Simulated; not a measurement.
CH8GeOSi can be A, `CO[SiH2][GeH3]`, or B, `[OH][GeH2][CH2][SiH3]`.

Calculated with an electronic-structure code (gas phase, PBE0-D4/def2-TZVP geometries, no zero-point term in ΔE). CCSD(T)/CBS is the MP2 limit (def2-TZVPP, def2-QZVPP) plus CCSD(T) − MP2 in def2-TZVPP, frozen cores. DFT in def2-TZVPP. B3LYP here is the variant with VWN-RPA as its local correlation; programs differ in this. For Ge outer-core shells are correlated without core-valence functions, which leaves a few kJ/mol of doubt a bond. Scalar relativity is left out up to krypton. One conformer a species, not always the lowest.

Question: Which isomer does CCSD(T)/CBS put lower? Give the gap. (Best estimate.)

Answer: the program gave: B, by 4.8 kcal/mol.

Question: Give E(B) − E(A) in kcal/mol with CCSD(T)/def2-TZVPP, r2SCAN-D4, MP2/def2-TZVPP, B3LYP-D4, PBE0-D4, HF/def2-TZVPP, B2PLYP. (An estimate is asked.)

Answer: The calculation gave: CCSD(T)/def2-TZVPP -5.1, r2SCAN-D4 -2.6, MP2/def2-TZVPP -7.6, B3LYP-D4 -1.2, PBE0-D4 -2.3, HF/def2-TZVPP -1.6, B2PLYP -3.2. None reverses the order clearly.

Largest T1 diagnostic: 0.012.

In def2-TZVPP, CCSD(T) changes the Hartree–Fock value by −3.5 kcal/mol (the triples alone add −0.5 kcal/mol) and MP2 changes it by −5.9 kcal/mol.

Wall times of runs on species here (12 atoms): PBE0-D4/def2-TZVPP single point (2 runs), 1.4 to 3.7 s each; B3LYP-D4/def2-TZVPP single point (2 runs), 2 to 6 s each; PBE0-D4/def2-TZVP relaxation (2 runs), 14 to 44 s each; PBE0-D4/def2-TZVP vibrational analysis, 2.8 min. They ran on 4 threads of AMD EPYC 9R45 or Arm Neoverse V1. The hosts were shared, so the times are rough. The program was a development build.
